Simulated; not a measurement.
Exchange energies: the exact (Fock) value of the Kohn-Sham orbitals and density-functional approximations, as 100 (|E| - |E exact|)/|E exact|, negative where the magnitude is too small. Species: O6+ [He]; Te51+ 1s1. Calculated with a radial shooting solver on a logarithmic mesh with Libxc functionals: non-relativistic Kohn-Sham, exchange-only LDA, spin-polarised, spherical densities, point nucleus. Every spin shell is full or empty, so the densities are truly spherical. Functionals are evaluated on that one density, not self-consistently.

functional	O6+	Te51+
exact (hartree)	-4.74200	-16.2325
LDA	-14.13	-14.22
B88	-0.67	-0.87
PBE	-1.87	-2.09
RPBE	-0.18	-0.41
PW91	-1.57	-1.79
WC	-3.85	-4.04
AM05	-10.92	-11.02
EV93	+3.98	+3.70
revTPSS	+0.09	0.00
MVS	+0.12	0.00

Time and hardware: of two timed runs behind this, the shorter needed 0.12 s of wall time and the longer 0.14 s, on one thread (processor not recorded).
